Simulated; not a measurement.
Input (RI-MP2/def2-QZVPPD): A basis named .json is the Basis Set Exchange file of that set.

Input:
```yaml
crystal:
  periodic: [false, false, false]
  atoms:
    - {symbol: Zn, position_ang: [0.08062821, 0.01543107, 0.04053830]}
    - {symbol: H, position_ang: [-1.05266009, -1.14082203, -0.57371648]}
    - {symbol: H, position_ang: [-1.36618618, 0.67788989, -0.64243240]}
basis:
  gaussian:
    orbitals: def2-QZVPPD.json
    fitting: {mean_field: def2-universal-jkfit, correlation: def2-QZVPPD-RIFIT.json}
magnetization: {spin_polarized: true, initial_magnetization: 2}
correlation: {method: mp2, electrons: outside_noble_gas}
```

Output:

```
WARN dft: RAYON_NUM_THREADS=1 ignored (pool sized by the plan → 1); use --threads N
Functional definition: HF
integrals: 0.09 GiB planned
300 factors; integrals over basis functions are off by at most 3.3e0 eV
446 factors; integrals over basis functions are off by at most 6.6e-1 eV
mean field: 0.35 GiB planned
mean field evaluation 1: about -48404.9839 eV, gradient 7.1e0 eV
mean field evaluation 2: about -48405.4769 eV, gradient 4.8e0 eV
mean field evaluation 4: about -48405.6282 eV, gradient 6.5e-1 eV
mean field evaluation 8: about -48405.6361 eV, gradient 8.6e-7 eV
mean field -48405.63612168 eV, -1778.8743169530 hartree, gradient 8.6e-7 eV, S^2 2.037303; 0 other end points of the search recorded, 0 dependent functions left out
9 core orbitals not correlated
reference -48405.63612168 eV, -1778.8743169530 hartree; 8, 6 occupied and 149, 151 virtual orbitals, 446 factors
second order -14.66284895 eV of doubles, -0.00000000 eV of singles
Total energy: -48420.29897063 eV, -1779.4131667132 hartree
```
